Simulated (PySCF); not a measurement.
The same groups moved round the core (silole methyl). Isolated molecules, 0 K electronic values unless said otherwise. Strings in code marks are SMILES.

Quantity: electronic energy of isomers of C5H8Si relative to `C[SiH]1C=CC=C1`, in kcal/mol.

Species formed or compared: `CC1=CC=C[SiH2]1` (neutral, multiplicity 1), with this geometry (Å):

```xyz
14

C      2.1053    -0.1211    -0.2529
C      0.6255    -0.0872    -0.0999
C     -0.2137    -1.0602    -0.4930
C     -1.6557    -0.8573    -0.2619
C     -2.0342     0.2885     0.3271
Si    -0.4709     1.2417     0.6438
H      2.4616     0.7204    -0.8553
H      2.6066    -0.0398     0.7168
H      2.4402    -1.0455    -0.7308
H      0.1324    -1.9767    -0.9681
H     -2.3568    -1.6292    -0.5704
H     -3.0693     0.5230     0.5360
H     -0.1882     1.4959     2.0838
H     -0.3876     2.5416    -0.0785
```

Task: Give the electronic energy of isomers of C5H8Si relative to `C[SiH]1C=CC=C1` at the level frozen-core MP2/6-31G* // PBE0-D3(BJ)/def2-TZVP (PySCF).

Result: 6.24 kcal/mol.
